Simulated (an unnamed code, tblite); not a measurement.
Cost and result up the ladder for C16H36Si16, a nanocrystal cut from zinc blende SiC (hydrogen-capped) (68 atoms). The state is a singlet with charge 0. Geometry: PBE-D4/def2-SVP.

```xyz
68

Si   -0.999    0.074    3.135
Si   -2.168    2.026    0.987
Si    1.898    1.071    2.467
Si    0.731    3.025    0.318
Si   -4.010    0.950   -1.312
Si   -2.839   -1.003    0.845
Si    0.054   -0.022    0.202
Si   -0.618   -3.066    0.032
Si   -1.780   -1.100   -2.070
Si    1.221   -1.987    2.323
Si    2.251   -2.078   -0.631
Si   -1.109    1.928   -1.928
Si    1.758    2.935   -2.644
Si    1.088   -0.113   -2.733
Si    2.929    0.983   -0.487
Si    0.409   -3.154   -2.930
C    -2.420   -1.107    2.693
C    -3.494    0.751    0.497
C    -1.781    1.779    2.829
C     1.328    2.849    2.111
C     0.545   -0.216    2.039
C    -0.622    1.744   -0.092
C     3.422    0.904    1.344
C     2.224    2.719   -0.823
C    -0.038   -3.319    1.822
C    -2.453    0.654   -2.349
C    -1.297   -1.304   -0.235
C     1.590   -0.310   -0.902
C     0.886   -3.317   -1.107
C    -0.250   -1.393   -3.156
C     2.695   -2.378    1.190
C     0.423    1.644   -3.013
H    -0.595   -0.083    4.583
H    -2.683    3.426    0.743
H     2.275    0.905    3.920
H     0.177    4.410    0.083
H    -4.559    2.333   -1.563
H    -5.086   -0.045   -1.674
H    -3.892   -2.027    0.487
H    -1.700   -4.062   -0.314
H    -2.847   -2.114   -2.414
H     1.605   -2.125    3.778
H     3.464   -2.283   -1.508
H    -1.643    3.323   -2.159
H     1.235    4.328   -2.901
H     2.960    2.725   -3.532
H     2.302   -0.341   -3.603
H     4.133    0.735   -1.366
H    -0.647   -4.167   -3.299
H     1.606   -3.391   -3.819
H    -3.315   -0.765    3.260
H    -2.230   -2.152    3.005
H    -4.384    0.918    1.145
H    -2.747    1.796    3.380
H    -1.175    2.613    3.229
H     0.568    3.214    2.828
H     2.219    3.505    2.233
H     4.076    1.780    1.553
H     4.025    0.002    1.561
H     3.011    3.463   -0.563
H    -0.895   -3.392    2.518
H     0.491   -4.298    1.867
H    -2.706    0.760   -3.429
H     1.281   -4.344   -0.929
H    -0.546   -1.247   -4.220
H     3.618   -1.837    1.475
H     2.915   -3.462    1.307
H     0.114    1.732   -4.080
```

The unnamed code on 4 threads of AMD EPYC 7R13 on a shared host and a share (37 GiB) of an NVIDIA H100 80GB HBM3; xTB runs through tblite. Times are rough, summed over both states, and most runs start from the orbitals of an earlier one. PBE0-D4/def2-SVP serves as the yardstick here, not as an exact answer. The other state is a doublet.

The xTB rows come from tblite. Correlated methods freeze 96 core orbitals. Single mean-field runs in def2-SVP are fitted with def2-universal-jkfit. HOMO above LUMO, or a gap near zero within one spin, warns that the state may not be the lowest or that an electron is smeared out.

Correlated methods converge slowly with the basis, most of all in double-zeta sets.

Raw xTB energies of ions are shifted by several eV.

```
                         level  functions  wall time
                      GFN1-xTB        280          -
                      GFN2-xTB        244          -
 PBE-D4/def2-SVP (with forces)        692       17 s
               B2PLYP/def2-SVP        692       27 s
PBE0-D4/def2-SVP (with forces)        692       36 s
```

Task: Estimate what each level gives for the vertical IE (eV).

Result: 
```tsv
level	vertical IE (eV)	difference from PBE0-D4/def2-SVP (eV)	remarks
GFN1-xTB	11.57	3.11	–
GFN2-xTB	11.04	2.58	–
PBE-D4/def2-SVP (with forces)	7.83	-0.64	gap within one spin near zero (+1 doublet)
B2PLYP/def2-SVP	8.39	-0.07	–
PBE0-D4/def2-SVP (with forces)	8.46	0.00	–
```

Cost (inputs of 68 atoms): PBE-D4/def2-SVP single point in the unnamed code (2 runs), 5.5 to 12 s each on one NVIDIA H100 GPU, with 4 threads; PBE0-D4/def2-SVP single point in the unnamed code (2 runs), 10 to 26 s each on one NVIDIA H100 GPU, with 4 threads. The machines and some GPUs were shared, so the times are rough. The unnamed code was a development build.
